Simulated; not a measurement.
Calculated with an electronic-structure code (gas phase, PBE0-D4/def2-TZVP geometries, no zero-point term in ΔE). CCSD(T)/CBS is the MP2 limit (def2-TZVPP, def2-QZVPP) plus CCSD(T) − MP2 in def2-TZVPP, frozen cores. This one scheme is used for every species. Functionals use def2-TZVPP. HSE06 is defined as in plane-wave codes. For Se outer-core shells are correlated without core-valence functions, which leaves a few kJ/mol of doubt a bond. Scalar relativity is left out up to krypton. One conformer a species, not always the lowest.

Consider the ligand exchange at a B–Se bond: `C[Se]B(Cl)Cl` + NH₃ → `NB(Cl)Cl` + `C[SeH]`.

`C[Se]B(Cl)Cl`:

Cartesian coordinates in Å:
```
C 1.165 -0.734 -0.080
Se 0.615 1.135 -0.054
B -1.287 0.957 0.087
Cl -2.093 -0.593 0.159
Cl -2.236 2.424 0.145
H 0.856 -1.222 0.841
H 2.251 -0.732 -0.157
H 0.729 -1.235 -0.940
```

NH₃:

Cartesian coordinates in Å:
```
N 0.022 0.265 0.095
H 0.426 0.160 -0.828
H 0.495 -0.393 0.702
H -0.944 -0.032 0.031
```

`NB(Cl)Cl`:

```xyz
6

N     0.211   -0.603    0.496
B    -0.150    0.429   -0.353
Cl   -0.769    0.079   -1.964
Cl    0.007    2.103    0.170
H     0.567   -0.439    1.421
H     0.134   -1.569    0.230
```

`C[SeH]`:

Z-matrix (Å, degrees):
```
C
Se 1 1.949
H 1 1.088 2 110.6
H 1 1.087 2 110.6 3 -123.3
H 1 1.089 2 106.0 3 118.4
H 2 1.468 1 95.4 3 61.7
```

(1) Is it downhill or uphill in electronic energy at CCSD(T)/CBS, and by how much? (Estimate.)

(2) What do these levels give: revPBE-D4, B97M-V, r2SCAN0-D4, HSE06-D4, BHLYP-D4, CAM-B3LYP-D4? (An estimate is asked.)

Largest T1 diagnostic among the species: 0.011.

Results:

(1) The program gave: Downhill: ΔE = -0.48 eV.

(2) The calculation gave: revPBE-D4 -0.43, B97M-V -0.54, r2SCAN0-D4 -0.56, HSE06-D4 -0.52, BHLYP-D4 -0.63, CAM-B3LYP-D4 -0.67 eV.

From BLYP to BHLYP (50 % exact exchange), in def2-TZVPP and without D4, ΔE moves by −0.10 eV. In def2-TZVPP, CCSD(T) changes the Hartree–Fock value by +0.30 eV (the triples alone add +0.06 eV) and MP2 changes it by +0.38 eV. Leaving LDA and LC-ωPBE aside and taking each functional with its dispersion term where it has one, the values spread over 0.23 eV, from CAM-B3LYP-D4 to revPBE-D4. LDA lies −0.05 eV from PBE without D4.

Wall times of runs on species here (4 to 8 atoms): revPBE-D4/def2-TZVPP single point (4 runs), 0.56 to 2.1 s each; PBE0-D4/def2-TZVPP single point (4 runs), 0.46 to 3.3 s each; CAM-B3LYP-D4/def2-TZVPP single point (4 runs), 0.56 to 3.6 s each; B97M-V/def2-TZVPP single point (4 runs), 1.2 to 8 s each; MP2/def2-QZVPP single point (3 runs), 9.5 to 17 s each; PBE0-D4/def2-TZVP vibrational analysis (4 runs), 7.5 s to 2.1 min each. They ran on 2 to 4 threads of AMD EPYC 7R13 or Arm Neoverse V2 (where recorded). Some hosts were shared, and the program was a development build.
